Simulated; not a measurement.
Ca IV, configuration [Ne] 3s1.75 3p5.25 (fractional occupations, a model configuration). Calculated with a radial shooting solver on a logarithmic mesh with Libxc functionals: Dirac Kohn-Sham, PBE, spin-unpolarised, spherical densities, point nucleus; open shells fill j = l - 1/2 first.

Unscreened Slater integrals over Kohn-Sham orbitals (cm^-1). Large and small components are both included. Empty in this configuration: 3d3/2.

\begin{tabular}{lr}
integral & value \\ \hline
F0(3p3/2,3p3/2) & 164050 \\
F2(3p3/2,3p3/2) & 83042 \\
F0(3p3/2,3p1/2) & 164490 \\
G2(3p3/2,3p1/2) & 83230 \\
F0(3p3/2,3s1/2) & 169660 \\
G1(3p3/2,3s1/2) & 113230 \\
F0(3p3/2,2p3/2) & 222310 \\
F2(3p3/2,2p3/2) & 42527 \\
G0(3p3/2,2p3/2) & 16922 \\
G2(3p3/2,2p3/2) & 17373 \\
F0(3p3/2,3d3/2) & 149690 \\
F2(3p3/2,3d3/2) & 72430 \\
G1(3p3/2,3d3/2) & 90503 \\
G3(3p3/2,3d3/2) & 54994 \\
F0(3p1/2,3p1/2) & 164930 \\
F0(3p1/2,3s1/2) & 170150 \\
G1(3p1/2,3s1/2) & 113580 \\
F0(3p1/2,2p3/2) & 223400 \\
G2(3p1/2,2p3/2) & 17390 \\
F0(3p1/2,3d3/2) & 150040 \\
G1(3p1/2,3d3/2) & 90714 \\
F0(3s1/2,3s1/2) & 175940 \\
F0(3s1/2,2p3/2) & 233340 \\
G1(3s1/2,2p3/2) & 18873 \\
F0(3s1/2,3d3/2) & 154290 \\
G2(3s1/2,3d3/2) & 69130 \\
F0(2p3/2,2p3/2) & 612040 \\
F2(2p3/2,2p3/2) & 286150 \\
F0(2p3/2,3d3/2) & 189640 \\
F2(2p3/2,3d3/2) & 31868 \\
G1(2p3/2,3d3/2) & 21436 \\
G3(2p3/2,3d3/2) & 12103 \\
F0(3d3/2,3d3/2) & 138540 \\
F2(3d3/2,3d3/2) & 66245 \\
\end{tabular}

The calculation behind this took 0.16 s (wall time) on one thread (processor not recorded).
